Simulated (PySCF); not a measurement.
Job file and geometry (Å, from GFN2-xTB) of an NMR shielding run on `CC#CB(O)CCCl`, C5H8BClO, GIAO PBE0/pcSseg-1 NMR shielding, non-relativistic, gas phase (PySCF); density fitting, a coarse starting grid and PySCF grid level 2 are the driver's defaults:

```
$ OMP_NUM_THREADS=1 python probes_run.py task.json out

{"job": {"kind": "nmr", "xc": "PBE0", "basis": "pcSseg-1"}, "charge": 0, "multiplicity": 1}
C     -2.981015     0.690123     0.675342
C     -1.755732     0.034829     0.280671
C     -0.731127    -0.507432    -0.053105
B      0.577926    -1.182938    -0.434196
O      0.701148    -2.509442    -0.575674
C      1.886712    -0.297919    -0.715239
C      1.888886     1.065249    -0.042936
Cl     1.815379     0.889183     1.732118
H     -3.751892     0.521056    -0.076905
H     -3.323338     0.287444     1.628541
H     -2.817058     1.762168     0.783375
H     -0.080213    -3.039890    -0.419291
H      1.972084    -0.129912    -1.792943
H      2.779552    -0.850558    -0.418737
H      1.012811     1.648842    -0.326627
H      2.798278     1.628143    -0.255805
```

Problem. What does the program print?

Solution. 
```
coarse grid: 14192 points
cycle   1  E = -754.9187083221  dE =  9.500e-01  |g| = 7.129e-01  |ddm| = 3.890e+00
cycle   2  E = -754.8264729767  dE =  9.224e-02  |g| = 1.004e+00  |ddm| = 1.303e+00
cycle   3  E = -755.0181650496  dE = -1.917e-01  |g| = 1.790e-01  |ddm| = 7.683e-01
cycle   4  E = -755.0252316173  dE = -7.067e-03  |g| = 6.449e-02  |ddm| = 1.901e-01
cycle   5  E = -755.0259844385  dE = -7.528e-04  |g| = 3.357e-02  |ddm| = 6.145e-02
cycle   6  E = -755.0262462155  dE = -2.618e-04  |g| = 3.861e-03  |ddm| = 2.922e-02
cycle   7  E = -755.0262495148  dE = -3.299e-06  |g| = 1.057e-03  |ddm| = 4.380e-03
final grid: 133184 points
cycle   8  E = -755.0814053384  dE = -4.130e-05  |g| = 9.318e-03  |ddm| = 3.231e-02
cycle   9  E = -755.0813892807  dE =  1.606e-05  |g| = 1.288e-02  |ddm| = 1.723e-02
cycle  10  E = -755.0814240679  dE = -3.479e-05  |g| = 1.662e-03  |ddm| = 9.919e-03
cycle  11  E = -755.0814245605  dE = -4.926e-07  |g| = 4.614e-04  |ddm| = 1.425e-03
cycle  12  E = -755.0814245981  dE = -3.762e-08  |g| = 2.365e-04  |ddm| = 4.962e-04
cycle  13  E = -755.0814246116  dE = -1.344e-08  |g| = 4.449e-05  |ddm| = 1.819e-04
cycle  14  E = -755.0814246120  dE = -4.272e-10  |g| = 1.309e-05  |ddm| = 4.915e-05
converged SCF energy = -755.0814246120

GIAO shielding tensors (ppm)
atom      isotropic    diamagn.    paramagn.     s11        s22        s33       span
  0 C      180.917     252.162     -71.245    172.641    173.923    196.187     23.546
  1 C       71.640     274.425    -202.785    -13.696     -2.948    231.565    245.261
  2 C       98.091     259.583    -161.492      6.158     14.035    274.079    267.920
  3 B       61.715     193.577    -131.862     29.579     55.600     99.965     70.387
  4 O      151.899     382.685    -230.786     -3.598    165.384    293.910    297.508
  5 C      157.379     252.478     -95.099    142.914    156.305    172.918     30.004
  6 C      137.491     247.175    -109.684    111.192    134.158    167.124     55.932
  7 Cl     840.613    1148.127    -307.515    652.519    802.569   1066.750    414.231
  8 H       29.619      27.115       2.504     24.654     27.588     36.615     11.961
  9 H       29.527      27.718       1.808     24.741     27.692     36.147     11.407
 10 H       29.483      30.087      -0.604     24.112     28.529     35.808     11.697
 11 H       25.887      30.938      -5.051     21.332     22.785     33.545     12.213
 12 H       30.672      30.310       0.362     26.175     28.234     37.608     11.433
 13 H       30.214      30.115       0.099     26.121     29.778     34.742      8.621
 14 H       27.672      31.657      -3.984     24.341     25.815     32.861      8.521
 15 H       27.924      28.864      -0.940     21.883     27.084     34.805     12.923
```

Size and cost of the density-fitted run: 183 basis functions, 32 s wall time on 1 thread of an Arm Neoverse V2, shared host; peak memory 0.83 GiB.
